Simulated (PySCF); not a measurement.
Members of one family of related compounds. Computed, not measured: PySCF 2.14.0, density-fitted response routines, TDDFT PBE0/def2-SVPD, vertical, gas phase, core orbitals frozen in the response. Geometries: GFN2-xTB; one conformer of each isolated species. Triplets are in the Tamm–Dancoff approximation. 'Strongest' means the level of largest summed f among the lowest 8 singlets; it needn't be the same kind of state in each.

Question: Rank by computed HOMO–LUMO gap, lowest first.
A. `P[Si](P)(Cl)CCl`
B. `CCC[Si](P)(P)Cl`
C. `P[Si](P)(Cl)CC(Cl)Cl`
D. `P[Si](P)(Cl)CCCl`

Answer: B (6.62 eV), C (6.81 eV), A (6.95 eV), D (7.08 eV).

```csv
SMILES,gap (eV),T1 (eV),f (strongest),strongest (eV),f (S1),S1 mainly
CCC[Si](P)(P)Cl,6.62,4.66,0.30,6.39,0.009,H→L (68%)
P[Si](P)(Cl)CC(Cl)Cl,6.81,4.86,0.15,6.03,0.036,H→L (62%)
P[Si](P)(Cl)CCl,6.95,4.96,0.14,5.95,0.136,H→L (85%)
P[Si](P)(Cl)CCCl,7.08,5.17,0.09,6.83,0.023,H→L (70%)
```

H and L stand for HOMO and LUMO.

Run times: 4 timed runs behind this (TDDFT PBE0/def2-SVPD; inputs of 12 to 18 atoms) took 27 s to 1.8 min of wall time each, on one thread of AMD EPYC 7R43 or Arm Neoverse V1. The hosts were shared with other jobs.
